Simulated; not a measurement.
Results of a calculation; reference values are marked as such.
Species: Ta. Configuration: [Kr] 4d10 4f14 5s2 5p5 5d3 6s2 6d1 (not the ground configuration).

Level of theory: Dirac Kohn-Sham, Wu-Cohen GGA, spin-unpolarised, spherical densities, finite nucleus; open shells are shared between the two j in proportion to 2j + 1; Fermi nuclear charge, rms radius 5.3507 fm (a radial shooting solver on a logarithmic mesh with Libxc functionals).

Energy parts (hartree):
total: -15620.8653
kinetic: 17527.4520
electron-nucleus: -38930.1550
Hartree: 6097.5864
exchange-correlation: -315.7489

Orbitals (lengths in bohr, moments of r in powers of bohr; r(max) is where P^2 peaks):
orbital,occ.,eigenvalue (hartree),<1/r>,r(max),<r^2>
1s1/2,2,-2471.716,85.38,0.01168,0.0004790
2s1/2,2,-424.7125,20.74,0.06706,0.007319
2p1/2,2,-406.0498,20.71,0.04992,0.005233
2p3/2,4,-359.3672,17.50,0.05665,0.006436
3s1/2,2,-97.56290,7.611,0.1889,0.04788
3p1/2,2,-89.23932,7.528,0.1770,0.04398
3p3/2,4,-79.19037,6.698,0.1908,0.05060
3d3/2,4,-65.08270,6.591,0.1497,0.03932
3d5/2,6,-62.89357,6.394,0.1535,0.04114
4s1/2,2,-20.17602,3.195,0.4294,0.2379
4p1/2,2,-16.74055,3.085,0.4294,0.2459
4p3/2,4,-14.42565,2.795,0.4587,0.2819
4d3/2,4,-8.76846,2.578,0.4564,0.3096
4d5/2,6,-8.34323,2.509,0.4657,0.3233
4f5/2,6,-1.31042,2.025,0.4385,0.5016
4f7/2,8,-1.23717,1.995,0.4436,0.5192
5s1/2,2,-3.01727,1.232,0.9863,1.343
5p1/2,1.66667,-2.00915,1.104,1.060,1.645
5p3/2,3.33333,-1.67565,1.004,1.143,1.934
5d3/2,1.2,-0.39845,0.6825,1.484,4.307
5d5/2,1.8,-0.37032,0.6596,1.528,4.598
6s1/2,2,-0.37095,0.4338,2.574,9.657
6p1/2,0,-0.18834,0.3474,3.099,15.24
6p3/2,0,-0.15739,0.3175,3.348,18.33
6d3/2,0.4,-0.02635,0.1152,9.654,122.7
6d5/2,0.6,-0.02587,0.1133,9.808,125.6
7s1/2,0,-0.05950,0.1365,7.914,88.13

The highest occupied level is 6d5/2 at -0.704 eV. The configuration is held as typed, so some empty levels lie below it. The density falls to 0.001 e/bohr^3 at r = 4.54 bohr. Summed over all electrons, <r^2> = 182.4 bohr^2, which gives a Langevin (diamagnetic) susceptibility term of -144 x 10^-6 cm^3/mol.

The calculation behind this took 0.25 s of wall time on one thread (processor not recorded).
